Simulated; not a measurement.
`CB(C)[SiH3]` + `BC` → `CBB(C)[SiH3]` + CH₄  (formal exchange of groups at a B–C bond)

Isolated molecules relaxed with PBE0-D4/def2-TZVP; ΔE leaves out vibrations. CCSD(T)/CBS is the MP2 limit (def2-TZVPP, def2-QZVPP) plus CCSD(T) − MP2 in def2-TZVPP, frozen cores. This one scheme is used for every species. DFT in def2-TZVPP. B3LYP here is the variant with VWN-RPA as its local correlation; programs differ in this. Each species was taken in one conformer, which may not be the lowest.

```csv
level,ΔE (kJ/mol),difference from CCSD(T)/CBS
PBE-D4,-15.5,-14.9
r2SCAN-D4,-10.4,-9.8
PBE0-D4,-8.8,-8.2
B3LYP-D4,-6.5,-5.9
ωB97X-V,-0.1,0.5
ωB97M-V,0.6,1.2
B2PLYP,-0.8,-0.2
r2SCAN,-9.6,-9.0
B3LYP,-3.7,-3.1
HF/def2-TZVPP,13.5,14.1
MP2/def2-TZVPP,3.1,3.7
CCSD/def2-TZVPP,2.1,2.7
CCSD(T)/def2-TZVPP,-0.2,0.4
HF/def2-QZVPP,13.7,14.3
HF/CBS(def2),13.7,14.3
CCSD/CBS(def2),1.7,2.3
CCSD(T)/CBS,-0.6,0
```

Largest T1 diagnostic among the species: 0.013.

In def2-TZVPP, CCSD(T) changes the Hartree–Fock value by −13.7 kJ/mol (the triples alone add −2.3 kJ/mol) and MP2 changes it by −10.5 kJ/mol. From PBE to PBE0 (25 % exact exchange), in def2-TZVPP and without D4, ΔE moves by +6.7 kJ/mol.

CCSD(T)/CBS has its own doubt, a few kJ/mol and more with outer-core shells, so smaller differences from it don't rank the levels.

Wall-clock times of runs on species here (5 to 15 atoms): PBE-D4/def2-TZVPP single point (4 runs), 0.3 to 3.3 s each; B97M-V/def2-TZVPP single point (3 runs), 1 to 7 s each; wB97M-V/def2-TZVPP single point (4 runs), 0.9 to 16 s each; CCSD(T)/def2-TZVPP single point (4 runs), 0.55 s to 17 min each. They ran on 2 to 4 threads of Arm Neoverse V2 (where recorded). Some hosts were shared with other jobs. The program was a development build.
